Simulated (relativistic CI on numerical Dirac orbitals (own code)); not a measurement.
Radial Dirac CI calculation of Rg II.

Command:

```sh
python run_levels.py task.json out
```

Input:

```
atom Rg  Z=111  charge=1  electrons=110
nucleus A=282  rms_radius_fm=6.0522
hamiltonian dirac-coulomb  breit=on  qed=on  c_scale=1
orbitals kli  potential=per-configuration
slater_scale 1
correlation none
mixing on
grid step=0.0125 r_max=161.8
scf mixing=0.4 start=green max_iterations=150 tolerance=2e-08 node_fill=0.05
configurations
  [Rn] 5f14 6d9 7s
  [Rn] 5f14 6d8 7s2
  [Rn] 5f14 6d10
  [Rn] 5f14 6d9 7p
  [Rn] 5f14 6d7 7s2 7p
end
```

Output:

```
SCF 1: [Rn] 5f14 6d9 7s
 iter      energy (Ha)   residual   last orbital (Ha)
    1    -46119.633455   3.07e+00     -1.40189
    2    -46164.167586   1.39e+00     -0.82348
    3    -46169.133583   5.81e-01     -0.77137
    4    -46170.244523   1.08e-01     -0.80867
    5    -46170.267631   2.87e-02     -0.79872
    6    -46170.275703   3.36e-03     -0.79811
    7    -46170.276914   6.74e-04     -0.79993
    8    -46170.276908   2.01e-04     -0.79983
    9    -46170.276914   3.84e-05     -0.79975
   10    -46170.276909   1.89e-06     -0.79975
   11    -46170.276909   3.92e-07     -0.79975
   12    -46170.276909   1.31e-07     -0.79975
   13    -46170.276909   4.29e-09     -0.79975
SCF 2: [Rn] 5f14 6d8 7s2
 iter      energy (Ha)   residual   last orbital (Ha)
    1    -46120.622649   3.06e+00     -1.40189
    2    -46164.165505   1.39e+00     -0.83713
    3    -46169.135876   5.86e-01     -0.80206
    4    -46170.209973   1.75e-01     -0.84203
    5    -46170.283079   2.88e-02     -0.84316
    6    -46170.290648   3.20e-03     -0.84311
    7    -46170.291463   7.05e-04     -0.84468
    8    -46170.291571   4.29e-04     -0.84484
    9    -46170.291554   4.38e-05     -0.84476
   10    -46170.291547   3.50e-06     -0.84476
   11    -46170.291547   3.89e-07     -0.84476
   12    -46170.291547   1.22e-08     -0.84476
SCF 3: [Rn] 5f14 6d10
 iter      energy (Ha)   residual   last orbital (Ha)
    1    -46118.558720   3.07e+00     -1.90490
    2    -46164.111840   1.39e+00     -0.80918
    3    -46169.092874   5.74e-01     -0.66060
      ... 23 steps not shown
SCF 5: [Rn] 5f14 6d7 7s2 7p
 iter      energy (Ha)   residual   last orbital (Ha)
    1    -46121.628669   3.05e+00     -0.63300
    2    -46163.799739   1.39e+00     -0.41848
    3    -46168.881449   5.64e-01     -0.39574
    4    -46169.938824   8.53e-02     -0.41043
    5    -46169.944206   2.90e-02     -0.40489
    6    -46169.948915   1.19e-02     -0.40199
    7    -46169.952338   3.56e-03     -0.40366
    8    -46169.951829   3.81e-04     -0.40319
    9    -46169.951763   8.39e-05     -0.40312
   10    -46169.951780   3.20e-06     -0.40313
   11    -46169.951780   1.02e-06     -0.40313
   12    -46169.951780   7.37e-09     -0.40313
orbital energies (Ha): 5f5/2 -2.9633  5f7/2 -2.7528  6s -5.1393  6p1/2 -3.7911  6p3/2 -2.3290  6d3/2 -0.8394  6d5/2 -0.7315  7s -0.7998
configuration averages (Ha): Dirac-Coulomb, Breit, QED
  6d9 7s                      -46170.276909   76.868417   55.065299
  6d8 7s2                     -46170.291547   76.869849   55.067783
  6d10                        -46170.215945   76.867073   55.062974
  6d9 7p                      -46169.936745   76.867959   55.063418
  6d7 7s2 7p                  -46169.951780   76.871001   55.068625
levels: no., configuration, term, J, E (cm-1), weight
   1 6d8 7s2                3F   4                0.0  0.93
   2 6d8 7s2                1D   2             3686.9  0.50
   3 6d9 7s                 3D   3            12813.5  1.00
   4 6d8 7s2                3P   0            16574.7  0.47
   5 6d8 7s2                3F   3            18348.8  1.00
   6 6d9 7s                 3D   2            19803.8  0.63
   7 6d8 7s2                3P   2            25520.9  0.51
   8 6d8 7s2                3P   1            29985.8  1.00
   9 6d8 7s2                1G   4            32109.9  0.93
  10 6d7 7s2 7p             5D*  4            32744.1  0.38
  11 6d9 7s                 3D   1            32928.5  1.00
  12 6d8 7s2                3F   2            36275.5  0.38
  13 6d7 7s2 7p             3G*  5            36632.5  0.37
  14 6d10                   1S   0            36735.3  0.67
lowest total energy -46038.453241 Ha
end: converged
```

With so few configurations and no correlation the model can put configurations in the wrong order. Terms and fine structure of an open d or f shell near neutrality can be off by tens of per cent either way.
